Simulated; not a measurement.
Program: an electronic-structure code.

input.yaml

```yaml
crystal:
  lattice:
    - [6.78532, 0.0, 0.0]
    - [0.0, 6.78532, 0.0]
    - [0.0, 0.0, 6.78532]
  atoms:
    - { symbol: O, position: [0.87668032, 0.14081758, 0.04047782] }
    - { symbol: H, position: [0.92744646, 0.23424066, 0.14268031] }
    - { symbol: H, position: [0.86395498, 0.21037996, -0.08279936] }
    - { symbol: O, position: [0.51848797, 0.79737252, 0.45907434] }
    - { symbol: H, position: [0.58114746, 0.92630449, 0.4883207] }
    - { symbol: H, position: [0.54504545, 0.72295654, 0.57522267] }
    - { symbol: O, position: [0.00784525, 0.78511205, 0.26976311] }
    - { symbol: H, position: [-0.05099777, 0.87335142, 0.16760116] }
    - { symbol: H, position: [-0.05093534, 0.66280458, 0.25966032] }
    - { symbol: O, position: [0.61485319, 0.60503116, 0.82092913] }
    - { symbol: H, position: [0.50566948, 0.51267145, 0.78381986] }
    - { symbol: H, position: [0.56434264, 0.65347454, 0.94477817] }
    - { symbol: O, position: [0.65407075, 0.17235277, 0.4807958] }
    - { symbol: H, position: [0.6049758, 0.23313594, 0.36427943] }
    - { symbol: H, position: [0.79371689, 0.21536935, 0.45686975] }
    - { symbol: O, position: [0.2905745, 0.33219408, 0.71380798] }
    - { symbol: H, position: [0.19775174, 0.33419456, 0.5895007] }
    - { symbol: H, position: [0.37988145, 0.23371526, 0.67129665] }
    - { symbol: O, position: [0.38707055, 0.04712536, 0.12560126] }
    - { symbol: H, position: [0.52659483, 0.04536759, 0.08493487] }
    - { symbol: H, position: [0.31569368, 0.13961529, 0.04383936] }
    - { symbol: O, position: [0.30629801, 0.51539263, 0.13628105] }
    - { symbol: H, position: [0.30102648, 0.43569735, 0.02219202] }
    - { symbol: H, position: [0.20888455, 0.45083411, 0.22788642] }
    - { symbol: Li, position: [0.28999613, 0.78835014, 0.26036206] }
    - { symbol: O, position: [0.06091104, 0.32495968, 0.36604943] }
    - { symbol: H, position: [0.13905486, 0.21325444, 0.3436277] }
basis:
  ecutwfc: 500.0
kpoints:
  mp_grid: { grid: [1, 1, 1] }
hamiltonian:
  xc: r2scan
  dispersion: d3bj
scf:
  occupations: { method: fermi_dirac, width: 0.02 }
  lower_state_search: "off"
  max_iter: 81
md:
  timestep: 0.5
  n_steps: 25
  ensemble: npt_langevin
  temperature: 300.0
  initial_velocities: maxwell_boltzmann
  seed: 94443
  friction: 0.05
  pressure: 0.0
  fix_cell: [angles]
  masses: [{ species: O, mass: 0.0 }]
```

Command:

```bash
$ dft run input.yaml --threads 1 --pin off --max-ram 3072MiB --backend cpu --events-out ev --progress --plain --runs-dir out
```

Task: What happens when this is run?

Result: The program refused the input.

```
Error: invalid value for `md.masses[].mass`: must be finite and > 0; got 0 u
```

Run time: the r2SCAN-D3(BJ) dynamics run behind this (27 atoms in its input) lasted 0.03 s of wall time on one thread of Arm Neoverse V1. The host was shared with other jobs. The program was a development build.
